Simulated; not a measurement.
Results of a calculation; reference values are marked as such.
The protactinium ion Pa34+, configuration [Kr] 4d10 4f11.

Code: a radial shooting solver on a logarithmic mesh with Libxc functionals. Model: scalar-relativistic Kohn-Sham, exchange-only LDA, spin-polarised, spherical densities, point nucleus; open shells are filled with parallel spins first (spin-orbit coupling, left out, can overturn this in heavy ions).

Energy parts (hartree):
part                   energy
total             -26600.6878
kinetic            31266.1708
electron-nucleus  -64911.7611
Hartree             7442.3154
exchange            -397.4130

Orbitals (lengths in bohr, moments of r in powers of bohr; <r^-3> diverges for s and p1/2; r(90%) holds 90 % of the orbital's charge):
1s up: occ. 1; eigenvalue (hartree) -4193.396; <r> 0.01387; <r^2> 0.0002697; r(90%) 0.0256
1s down: occ. 1; eigenvalue (hartree) -4193.397; <r> 0.01387; <r^2> 0.0002697; r(90%) 0.0256
2s up: occ. 1; eigenvalue (hartree) -814.3500; <r> 0.05823; <r^2> 0.004035; r(90%) 0.0909
2s down: occ. 1; eigenvalue (hartree) -814.3409; <r> 0.05823; <r^2> 0.004035; r(90%) 0.0909
2p up: occ. 3; eigenvalue (hartree) -685.8173; <r> 0.05412; <r^2> 0.003590; <r^-3> 45390; r(90%) 0.0885
2p down: occ. 3; eigenvalue (hartree) -685.8093; <r> 0.05412; <r^2> 0.003589; <r^-3> 45390; r(90%) 0.0885
3s up: occ. 1; eigenvalue (hartree) -234.9129; <r> 0.1500; <r^2> 0.02577; r(90%) 0.220
3s down: occ. 1; eigenvalue (hartree) -234.7635; <r> 0.1499; <r^2> 0.02575; r(90%) 0.220
3p up: occ. 3; eigenvalue (hartree) -199.1044; <r> 0.1539; <r^2> 0.02749; <r^-3> 11010; r(90%) 0.230
3p down: occ. 3; eigenvalue (hartree) -198.9481; <r> 0.1538; <r^2> 0.02746; <r^-3> 11030; r(90%) 0.230
3d up: occ. 5; eigenvalue (hartree) -167.7123; <r> 0.1398; <r^2> 0.02282; <r^-3> 1237; r(90%) 0.216
3d down: occ. 5; eigenvalue (hartree) -167.5883; <r> 0.1397; <r^2> 0.02279; <r^-3> 1239; r(90%) 0.216
4s up: occ. 1; eigenvalue (hartree) -87.57668; <r> 0.3197; <r^2> 0.1151; r(90%) 0.456
4s down: occ. 1; eigenvalue (hartree) -87.36045; <r> 0.3198; <r^2> 0.1152; r(90%) 0.456
4p up: occ. 3; eigenvalue (hartree) -75.54171; <r> 0.3410; <r^2> 0.1318; <r^-3> 3062; r(90%) 0.490
4p down: occ. 3; eigenvalue (hartree) -75.33872; <r> 0.3413; <r^2> 0.1319; <r^-3> 3055; r(90%) 0.491
4d up: occ. 5; eigenvalue (hartree) -63.45596; <r> 0.3486; <r^2> 0.1392; <r^-3> 321.5; r(90%) 0.512
4d down: occ. 5; eigenvalue (hartree) -63.25643; <r> 0.3489; <r^2> 0.1395; <r^-3> 320.6; r(90%) 0.512
4f up: occ. 7; eigenvalue (hartree) -50.89981; <r> 0.3338; <r^2> 0.1282; <r^-3> 75.06; r(90%) 0.507
4f down: occ. 4; eigenvalue (hartree) -50.67594; <r> 0.3344; <r^2> 0.1286; <r^-3> 74.89; r(90%) 0.508

The highest occupied level is 4f down at -1379.0 eV. Spin moment in Bohr magnetons: 3. The density falls to 0.001 e/bohr^3 at r = 1.08 bohr. Summed over all electrons, <r^2> = 4.301 bohr^2, which gives a Langevin (diamagnetic) susceptibility term of -3.41 x 10^-6 cm^3/mol. For comparison, the ionisation energy in NIST's Atomic Spectra Database is 1370 eV (theoretical). In exact Kohn-Sham theory the highest level is minus the ionisation energy, but local and semilocal functionals leave it too shallow, through self-interaction and a potential that decays too fast; potentials with the right tail come closer.

Timing: the run behind this took 0.23 s on one thread (processor not recorded).
